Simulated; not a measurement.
Spin polarisation of the 4f7 shell in neutral gadolinium. Start: [Xe] 4f(up 3.5, down 3.5) 5d(up 0.5, down 0.5) 6s2; electrons of 4f are moved from spin down to spin up, other shells keep equal spins. All-electron calculation, scalar-relativistic Kohn-Sham, PBE, spin-polarised, spherical densities, finite nucleus; Fermi nuclear charge, rms radius of each element as measured or else 0.836 A^(1/3) + 0.57 fm. Program: a radial shooting solver on a logarithmic mesh with Libxc functionals. Estimate the energy gained and the exchange splitting at a moment of 7 Bohr magnetons.

Answer. At moment 7 the spin-polarisation energy is -9.357 eV and the 4f exchange splitting 5.326 eV, that is 0.761 eV per Bohr magneton; E = -I m^2/4 would give I = 0.764 eV.

Of two timed runs behind this, the shorter took 0.27 s of wall time and the longer 0.28 s, on one thread (processor not recorded).
